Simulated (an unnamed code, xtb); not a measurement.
One start relaxed at several levels (xtb for GFN2-xTB, else the unnamed code in def2-TZVP with def2 ECPs; the unnamed code runs restricted): [W(O)2F]+ (intended: SMILES [O]=[W+](=[O])[F]), every atom displaced at random, sigma 0.40 A.

```xyz
4

W     -0.1398     0.8467     0.0910
O      0.4247     0.7176    -2.1609
O      1.7163    -0.1084     2.2373
F     -2.0012    -1.4559    -0.1674
```
Charge +1, spin multiplicity 1.

Bonds are judged by distance (1.2 times the sum of covalent radii, 1.32 for bridging hydrogen, 1.5 where pieces are held stiffly; atoms across a flat four-ring of two O, N, S or halogen bridges, and doubly bridged s-block atoms, are not joined).

| level | first stationary point | lowering from it (kcal/mol) | final structure | point group | F–W bonds (Å) | O–W bonds (Å) | lowest mode (cm⁻¹) | rough cost (core-s, shared machine) |
|---|---|---|---|---|---|---|---|---|
| GFN2-xTB | minimum | 0.0 | same bonds | Cs | 1.827 | 1.741 | 157 | - |
| PBE | minimum | 0.0 | same bonds | Cs | 1.823 | 1.690 | 254 | 90 |
| PBE0 | minimum | 0.0 | same bonds | Cs | 1.807 | 1.667 | 252 | 200 |

Spin–orbit coupling is left out, which matters for heavy atoms.
